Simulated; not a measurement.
One change: `C#C[SiH](N)[GaH2]` becomes `C[SiH](N)[GaH2]`.

PBE0-D4/def2-TZVP geometries, multiplicity 1. Each molecule was computed in one conformer, which needn't be the lowest.

Scalar relativity is left out up to krypton.

| property | `C#C[SiH](N)[GaH2]` |
| --- | --- |
| LUMO energy (ωB97M-V/def2-TZVPP) / eV | -0.21 |
| HOMO–LUMO gap (ωB97M-V/def2-TZVPP) / eV | 8.95 |
| size of the dipole moment (ωB97M-V/def2-TZVPP) / D | 1.38 |
| HOMO energy (B3LYP/def2-TZVPP) / eV | -6.94 |
| HOMO–LUMO gap (B3LYP/def2-TZVPP) / eV | 4.74 |
| LUMO energy (PBE0/def2-TZVPP) / eV | -1.95 |

Question: What does the change do to each property? (Estimate.)

Answer: Computed: 
| property | `C[SiH](N)[GaH2]` | shift |
| --- | --- | --- |
| LUMO energy (ωB97M-V/def2-TZVPP) / eV | -0.17 | 0.04 |
| HOMO–LUMO gap (ωB97M-V/def2-TZVPP) / eV | 8.84 | -0.11 |
| size of the dipole moment (ωB97M-V/def2-TZVPP) / D | 1.39 | 0.01 |
| HOMO energy (B3LYP/def2-TZVPP) / eV | -6.74 | 0.20 |
| HOMO–LUMO gap (B3LYP/def2-TZVPP) / eV | 4.61 | -0.13 |
| LUMO energy (PBE0/def2-TZVPP) / eV | -1.87 | 0.08 |

With PBE0 the HOMO rises by 0.22 eV and the LUMO rises by 0.08 eV, so the gap narrows by about 0.14 eV. PBE moves the HOMO by 0.32 eV and ωB97M-V by 0.15 eV. The zero-point energy changes by 44.8 kJ/mol with +3 modes. Dipoles are sizes alone; their direction can turn.

B3LYP here is the variant with VWN-RPA as its local correlation; programs differ in this.

Wall times of runs on species here (11 to 12 atoms): PBE0-D4/def2-TZVPP single point (2 runs), 3.6 to 4.2 s each; B97M-V/def2-TZVPP single point (2 runs), 11 s each; PBE0-D4/def2-TZVP relaxation (2 runs), 64 to 68 s each; PBE0-D4/def2-TZVP vibrational analysis (2 runs), 2.8 to 3.1 min each. They ran on 4 threads of Arm Neoverse V1 or Arm Neoverse V2. The hosts were shared, so the times are rough. The program was a development build.
